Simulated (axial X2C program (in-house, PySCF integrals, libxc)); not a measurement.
## Ω levels of CfCN⁺ from open-shell CI on f10 s0

Calculated with an in-house all-electron X2C program for linear molecules (integrals from PySCF): two-component X2C with atomic mean-field Coulomb and Gaunt terms, basis Cf dyall-v3z, C dyall-v3z, N dyall-v3z (cores contracted in-house). Orbitals come from Hartree–Fock averaged over the configuration Cf f10 s0; CI then distributes these electrons over the f, s shells of Cf.

Cf–C–N held linear, bonds 2.389 and 1.160 Å (the second held) (near the minimum of the configuration average).

Active spinors (ω > 0):

```
shell    ω  ε (eV)                    character
    f  5/2  -13.21                    100% Cf f
    f  3/2  -13.10                    100% Cf f
    f  1/2  -13.00                     99% Cf f
    f  7/2  -11.64                    100% Cf f
    f  5/2  -11.54                    100% Cf f
    f  3/2  -11.46                    100% Cf f
    f  1/2  -11.37                     99% Cf f
    s  1/2   -5.58  72% Cf s, 15% Cf p, 8% Cf d
```

Lowest levels of this model:

```json
{"Ω": "8", "energy (cm⁻¹)": "0", "g∥": "19.64", "configuration": "100% f10"}
{"Ω": "7", "energy (cm⁻¹)": "267", "g∥": "17.14", "configuration": "100% f10"}
{"Ω": "6", "energy (cm⁻¹)": "378", "g∥": "14.70", "configuration": "100% f10"}
{"Ω": "5", "energy (cm⁻¹)": "433", "g∥": "12.25", "configuration": "100% f10"}
{"Ω": "4", "energy (cm⁻¹)": "485", "g∥": "9.79", "configuration": "100% f10"}
{"Ω": "3", "energy (cm⁻¹)": "547", "g∥": "7.32", "configuration": "100% f10"}
{"Ω": "2", "energy (cm⁻¹)": "612", "g∥": "4.87", "configuration": "100% f10"}
{"Ω": "1", "energy (cm⁻¹)": "661", "g∥": "2.43", "configuration": "100% f10"}
{"Ω": "0", "energy (cm⁻¹)": "680", "g∥": "0.00", "configuration": "100% f10"}
{"Ω": "7", "energy (cm⁻¹)": "8477", "g∥": "16.37", "configuration": "100% f10"}
{"Ω": "6", "energy (cm⁻¹)": "8669", "g∥": "13.92", "configuration": "100% f10"}
{"Ω": "5", "energy (cm⁻¹)": "8807", "g∥": "11.61", "configuration": "100% f10"}
{"Ω": "4", "energy (cm⁻¹)": "8899", "g∥": "9.30", "configuration": "100% f10"}
{"Ω": "3", "energy (cm⁻¹)": "8966", "g∥": "6.96", "configuration": "100% f10"}
{"Ω": "2", "energy (cm⁻¹)": "9018", "g∥": "4.61", "configuration": "100% f10"}
{"Ω": "1", "energy (cm⁻¹)": "9050", "g∥": "2.29", "configuration": "100% f10"}
{"Ω": "0", "energy (cm⁻¹)": "9061", "g∥": "0.00", "configuration": "100% f10"}
{"Ω": "5", "energy (cm⁻¹)": "12398", "g∥": "10.59", "configuration": "100% f10"}
{"Ω": "6", "energy (cm⁻¹)": "12448", "g∥": "13.18", "configuration": "100% f10"}
{"Ω": "4", "energy (cm⁻¹)": "12479", "g∥": "8.23", "configuration": "100% f10"}
{"Ω": "3", "energy (cm⁻¹)": "12608", "g∥": "5.92", "configuration": "100% f10"}
{"Ω": "2", "energy (cm⁻¹)": "12755", "g∥": "3.59", "configuration": "100% f10"}
{"Ω": "1", "energy (cm⁻¹)": "12897", "g∥": "1.27", "configuration": "100% f10"}
{"Ω": "0", "energy (cm⁻¹)": "12994", "g∥": "0.00", "configuration": "100% f10"}
{"Ω": "0", "energy (cm⁻¹)": "13018", "g∥": "0.00", "configuration": "100% f10"}
{"Ω": "1", "energy (cm⁻¹)": "13078", "g∥": "3.29", "configuration": "100% f10"}
{"Ω": "2", "energy (cm⁻¹)": "13132", "g∥": "5.56", "configuration": "100% f10"}
{"Ω": "3", "energy (cm⁻¹)": "13181", "g∥": "7.80", "configuration": "100% f10"}
{"Ω": "4", "energy (cm⁻¹)": "13226", "g∥": "9.94", "configuration": "100% f10"}
{"Ω": "5", "energy (cm⁻¹)": "13269", "g∥": "11.97", "configuration": "100% f10"}
```

g∥ is the magnitude of 2⟨Lz + ge Sz⟩ for the +Ω component.

Task: From Ω and g∥ of the lowest level, whose 2⟨Lz + ge Sz⟩ is positive, find ⟨Sz⟩ and ⟨Lz⟩ (ge = 2.0023).

Result: Ω = ⟨Lz⟩ + ⟨Sz⟩ = 8 and ⟨Lz⟩ + ge⟨Sz⟩ = 9.820, so ⟨Sz⟩ = 1.82 and ⟨Lz⟩ = 6.18.

Occupations of the active spinors in the lowest level by ω, shell by shell in order of energy: -7/2: 0.00; -5/2: 0.97 0.03; -3/2: 0.92 0.08; -1/2: 0.86 0.14 0.00; 1/2: 1.00 1.00 0.00; 3/2: 1.00 1.00; 5/2: 1.00 1.00; 7/2: 1.00. The leading determinant has weight 0.77 among 106.

This point took 4.6 s on 1 thread of Arm Neoverse V1, with other jobs on the host.

Dynamic correlation is missing, so gaps between terms are too wide and other configurations may lie lower; the lowest level listed is that of this model, not necessarily the ground state. At most 4 roots were kept for each Ω > 0 (twice that for Ω = 0) within 2.2 eV of the lowest, so higher up levels can be missing between those listed; levels with Ω > 0 are doubly degenerate and listed once, Ω = 0 levels singly. States that fill the shells left empty in the average are placed too high. The molecule was held linear; bending was not examined.
